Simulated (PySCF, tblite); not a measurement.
Isomers of CH9ClO2Si3. Calculated harmonic vibrations of the isolated species, GFN2-xTB (tblite), most abundant isotopes, no scaling. This tight-binding method is rough: wavenumbers can miss measured ones by several per cent, in bad cases by 10 to 20. Modes of hydrogen on silicon can be 10 to 20 % off. One conformer each.

Electronic energies: PBE0/pcSseg-1 single points on the GFN2-xTB geometries (PySCF, gas phase).

```
                    SMILES  electronic energy, lowest = 0 (kcal/mol)
   [SiH3]CO[SiH2]O[SiH2]Cl                                       8.3
 CO[Si@H](Cl)O[SiH2][SiH3]                                       0.0
O[Si@@H]([SiH3])CO[SiH2]Cl                                      32.1
   CO[SiH2]O[SiH2][SiH2]Cl                                       6.7
```

Problem. How do GFN2-xTB zero-point energies change the relative energies?

Solution. 
| SMILES | ZPE (kcal/mol) | of it from modes above 1550 cm⁻¹ | electronic (kcal/mol) | with ZPE, lowest = 0 (kcal/mol) | lowest mode (cm⁻¹) | rings |
| --- | --- | --- | --- | --- | --- | --- |
| CO[Si@H](Cl)O[SiH2][SiH3] | 60.5 | 31.9 | 0.0 | 0.0 | 19 | 0 |
| CO[SiH2]O[SiH2][SiH2]Cl | 60.7 | 31.8 | 6.7 | 6.8 | 33 | 0 |
| [SiH3]CO[SiH2]O[SiH2]Cl | 59.2 | 31.2 | 8.3 | 7.0 | 8 | 0 |
| O[Si@@H]([SiH3])CO[SiH2]Cl | 60.0 | 32.6 | 32.1 | 31.6 | 11 | 0 |

The zero-point energies span 1.5 kcal/mol, from `[SiH3]CO[SiH2]O[SiH2]Cl` to `CO[SiH2]O[SiH2][SiH2]Cl`. The order is unchanged.

Problem. And how do the electronic energies of GFN2-xTB itself compare?

Solution. `CO[Si@H](Cl)O[SiH2][SiH3]` 10.1; `CO[SiH2]O[SiH2][SiH2]Cl` 3.7; `[SiH3]CO[SiH2]O[SiH2]Cl` 0.0; `O[Si@@H]([SiH3])CO[SiH2]Cl` 47.0 kcal/mol, lowest = 0. Against the energies above, taken from the same isomer `CO[Si@H](Cl)O[SiH2][SiH3]`, the largest difference is 18.4 kcal/mol.

Wall time of the runs with 16 atoms in the input: PBE0/pcSseg-1 NMR shielding in PySCF (4 runs), 29 to 57 s each. They ran on one thread of various Arm Neoverse and Intel Xeon processors. Each time covers all that its run computed. The hosts were shared with other jobs.
